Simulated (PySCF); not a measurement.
C4H5FSi. Atoms are numbered in the order given.

```xyz
11

C     -1.0204    -2.6712     0.0000
C      0.0134    -2.0398     0.0000
C      1.2074    -1.2347     0.0000
C      1.1512     0.1088     0.0000
Si    -0.4793     1.0238     0.0000
F     -0.1321     2.6192     0.0000
H     -1.9342    -3.2399     0.0000
H      2.1641    -1.7711     0.0000
H      2.0942     0.6688     0.0000
H     -1.2676     0.7286     1.2244
H     -1.2676     0.7286    -1.2244
```

Geometry optimised at ωB97X-D3(BJ)/def2-SVP. The structure was generated by enumeration; whether it is a known compound was not checked. Other conformers were not sampled.

Computed with PySCF with B3LYP/def2-TZVP.

ESP charges are fitted to the potential on shells at 1.4 to 2.0 van der Waals radii. Atomic charges (e):

```csv
atom,meta-Löwdin,Mulliken,IAO,ESP fit
C1,-0.19,-0.09,-0.22,-0.52
C2,-0.04,-0.07,-0.04,0.21
C3,-0.08,-0.18,-0.12,-0.24
C4,-0.36,-0.24,-0.44,-0.24
Si5,0.97,0.58,1.13,0.58
F6,-0.51,-0.35,-0.55,-0.29
H7,0.18,0.20,0.21,0.33
H8,0.14,0.14,0.17,0.19
H9,0.13,0.13,0.16,0.16
H10,-0.11,-0.06,-0.15,-0.09
H11,-0.11,-0.06,-0.15,-0.09
```

Problem. Give the Mayer and Wiberg (Löwdin basis) orders of the bonds. (An estimate is asked for; the answer gives what the named calculation found.)

Solution. 
```csv
bond,Mayer,Wiberg
C1–C2,2.77,2.88
C2–C3,1.22,1.32
C3–C4,1.80,2.00
C4–Si5,0.96,1.10
Si5–F6,1.04,1.67
C1–H7,0.93,0.91
C3–H8,0.94,0.81
C4–H9,0.94,0.84
Si5–H10,0.93,0.93
Si5–H11,0.93,0.93
```
